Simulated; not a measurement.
Reaction (ligand exchange at the Si–C bond): `[SiH3]C(Cl)[TeH]` + `N=C(N)O` → `N/C(O)=N\[SiH3]` + `ClC[TeH]`

Isolated molecules relaxed with PBE0-D4/def2-TZVP; ΔE leaves out vibrations. CCSD(T)/CBS is the MP2 limit (def2-TZVPP, def2-QZVPP) plus CCSD(T) − MP2 in def2-TZVPP, frozen cores. Elements past krypton have def2 core potentials. For Te outer-core shells are correlated without core-valence functions, which leaves a few kJ/mol of doubt a bond. Each species was taken in one conformer, which may not be the lowest.

```json
{"level": "MP2/def2-TZVPP", "ΔE (kJ/mol)": "-61.6"}
{"level": "CCSD/def2-TZVPP", "ΔE (kJ/mol)": "-64.5"}
{"level": "CCSD(T)/def2-TZVPP", "ΔE (kJ/mol)": "-61.2"}
{"level": "MP2/CBS(def2)", "ΔE (kJ/mol)": "-60.3"}
```

**Question.** What does CCSD(T)/CBS give? (Best estimate.)

**Answer.** Computed: -60.0 kJ/mol. The listed levels differ from it by -1.6, -4.5, -1.2, -0.3 kJ/mol.

Largest T1 diagnostic among the species: 0.013.

The D4 term adds +5.4 kJ/mol with B3LYP and +2.8 kJ/mol with PBE0; it sums over pairs of atoms, weighted by their polarisabilities, and B3LYP, whose exchange is more repulsive, gets the larger term. From PBE to PBE0 (25 % exact exchange), in def2-TZVPP and without D4, ΔE moves by −4.4 kJ/mol.

B3LYP here is the variant with VWN-RPA as its local correlation; programs differ in this.

CCSD(T)/CBS has its own doubt, a few kJ/mol and more with outer-core shells, so smaller differences from it don't rank the levels.

Wall times of runs on species here (6 to 11 atoms): PBE0-D4/def2-TZVPP single point (4 runs), 2 to 3.4 s each on 2 to 4 threads; MP2/def2-QZVPP single point (4 runs), 12 to 22 s each on 2 to 4 threads; PBE0-D4/def2-TZVP vibrational analysis (2 runs), 64 to 71 s each on 2 threads; CCSD(T)/def2-TZVPP single point (4 runs), 50 s to 2.7 min each on 2 to 4 threads. They ran on Arm Neoverse V1 or Arm Neoverse V2. The hosts were shared, so the times are rough. The program was a development build.
